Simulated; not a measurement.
The numbers below are computed, except where a source is named.
Ionisation of neutral lawrencium, [Rn] 5f14 7s2 7p1, to [Rn] 5f14 7s2 as the strength of local exchange is varied. Code: a radial shooting solver on a logarithmic mesh with Libxc functionals. Model: non-relativistic Kohn-Sham, Slater X-alpha exchange (alpha = 2/3 is LDA exchange), no correlation, spin-unpolarised, spherical densities, point nucleus; relativity is left out, which matters for an element this heavy.

alpha  E(Lr) (hartree)  exchange (hartree)  IE (eV)  -e of the level emptied (eV)  <r> of it (bohr)
0.667      -33540.6187           -502.3831    3.619                    1.623 (7p)             5.324
0.819      -33655.3085           -619.0628    4.276                    2.191 (7p)             4.980
0.852      -33680.2620           -644.5016    4.425                    2.324 (7p)             4.914
0.922      -33733.2571           -698.5887    4.750                    2.613 (7p)             4.783
0.937      -33744.6244           -710.2011    4.821                    2.677 (7p)             4.757
?          -33515.7728           -477.1584    3.484                    1.508 (7p)             5.410

Which alpha was used in the last row?

Answer. alpha = 0.634. NIST Atomic Spectra Database: 4.96 +/- 0.05 eV (measured). The central value is not met in this range of alpha. Relativity is left out here, which matters for elements this heavy. Spin polarisation and multiplet splitting are left out, so open shells lie too high by an amount that depends on their filling.

Beside tabulated values, note that spin-unpolarised runs miss the spin-polarisation part of the exchange energy of open shells.

Cost: 12 timed runs behind this took 0.13 to 0.14 s of wall time each (median 0.13 s), on one thread (processor not recorded).
